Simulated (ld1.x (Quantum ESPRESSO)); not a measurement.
**Transferability test, TM potential for Sr (Z = 38)**

ld1.x (Quantum ESPRESSO) 7.5 input, shortened:

```
&input
   title='Sr', zed=38., rel=2, dft='PW91', iswitch=3,
   config='[Kr] 4d0 5s1 5p1', rel_dist='average'
 /
 &inputp
   pseudotype=2, tm=.true., lloc=1,
   nlcc=.false.
 /
3
4S  1  0   2.00   0.00  1.60  1.60  0.0
4D  3  2   0.00   0.00  2.00  2.00  0.0
4P  2  1   6.00   0.00  2.25  2.25  0.0
 &test
   configts(1)='4s2 4p6 4d0 5s1 5p1'
 /
```

Open shells are filled in proportion to 2j + 1 (rel_dist='average').

Occupied shells without a wave of their own: 5p, 5s. They enter only through the test configuration that unscreens the potential.

Energies are relative to the spin-unpolarised reference configuration 4s2 4p6 4d0 5s1 5p1; without spin polarisation the order of configurations can differ from experiment. The p channel is local and has no spin–orbit splitting in the pseudo-atom. The frozen-core shift is the all-electron ΔE with the core orbitals held at their reference shape minus the fully relaxed ΔE.

```
valence configuration  charge  ΔE all-electron (eV)  error AE − PS (meV)  frozen-core shift (meV)
  4s2 4p6 4d0 5s2 5p0       0                -2.309                  +39                      0.0
  4s2 4p6 4d0 5s1 5p0      +1                 3.608                  -54                     +0.1
  4s2 4p6 4d0 5s0 5p0      +2                14.656                 -215                     +0.2
  4s1 4p6 4d0 5s2 5p0      +1                44.764                  +88                      +15
  4s2 4p5 4d0 5s2 5p0      +1                26.065                  +54                     +6.0
4s2 4p6 4d0 5s1.5 5p0    +0.5                 0.047                 -0.6                      0.0
  4s2 4p6 4d0 5s0 5p1      +1                 6.543                  -98                     +0.1
```

ld1.x printed “convergence not achieved” for 7 of the counted tests; their residual had stalled under 1e-8, short of the target of 1e-14. The 5p, 5s levels have no wave, so the channel is fitted at the deeper level alone: the likely source of the large errors.

A Bessel basis up to 400 Ry misses an occupied level by 1.12 Ry, so cutoffs and ghosts were not judged. The potential misses its own reference levels by up to 0.8 eV.

Timing: the calculation behind this took 25 s (wall time) on one thread (processor not recorded).
